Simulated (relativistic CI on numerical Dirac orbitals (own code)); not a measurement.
Computed by Dirac-Coulomb-Breit CI, KLI orbitals optimised for each configuration, model QED, unscaled Slater integrals (own radial code, finite nucleus).

Configuration list (outside the closed core [Ar] 3d10): 4s2 4p2, 4s2 4p 4d, 4s 4p3, 4s2 4d2, 4p4, 4s2 4p 4f, 4s 4p2 4d, 4s2 4f2, 4s 4p2 4f, 4p2 4d2, 4s2 4d 4f, 4s 4p 4d2, 4p3 4d, 4p2 4f2, 4s 4p 4d 4f, 4p3 4f, 4s 4p 4f2, 4s2 4d 5s, 4p2 4d 4f, 4s2 4p 5s, 4s2 4f 5s, 4s2 4p 5p, 4s 4p 4d 5s, 4p3 5s, 4s2 4p 5d, 4s 4p2 5s, 4s 4p 4f 5s, 4s2 4p 5f, 4p2 4d 5s, 4s2 4p 5g, 4s 4p2 5p, 4s2 5s2, 4p2 4f 5s, 4s 4p2 5d, 4s 4p2 5f, 4s2 4p 6s. Levels of other configurations are missing.

At this charge energies of transitions that change n are usually good to better than 1 %, and those within a shell (Δn = 0) to a few per cent.

Outline of the computed level scheme of Bk LXVI. Lowest level of each configuration: 4s2 4p2 3P_0 at 0.00 eV; 4s 4p3 3P°_2 at 573.32 eV; 4s2 4p 4d 3F°_2 at 647.43 eV; 4s 4p2 4d 3D_1 at 812.40 eV; 4s2 4p 4f 3G_3 at 999.34 eV; 4s 4p2 4f 3F°_2 at 1165.85 eV; 4p4 3P_2 at 1174.32 eV.

Some strong electric-dipole decays among the lowest 45 levels: 4s2 4p 4d 3D°_1 → 4s2 4p2 3P_0 (1.4e+13 s⁻¹); 4s2 4p 4d 3P°_0 → 4s2 4p2 3P_1 (1.0e+13 s⁻¹); 4s2 4p 4d 3P°_1 → 4s2 4p2 3P_1 (9.4e+12 s⁻¹); 4s2 4p 4d 3F°_3 → 4s2 4p2 1D_2 (8.4e+12 s⁻¹); 4s2 4p 4d 3D°_2 → 4s2 4p2 1D_2 (7.6e+12 s⁻¹); 4s 4p3 1D°_2 → 4s2 4p2 1D_2 (6.8e+12 s⁻¹); 4s 4p3 3S°_1 → 4s2 4p2 1D_2 (6.1e+12 s⁻¹); 4p4 1S_0 → 4s 4p3 3D°_1 (5.2e+12 s⁻¹).

LS names give the leading component of a level, which can be under half, so a name can repeat, a term be missing and a line seem to break the LS rules.

The run behind this took 2.8 s of wall time on one thread (processor not recorded).
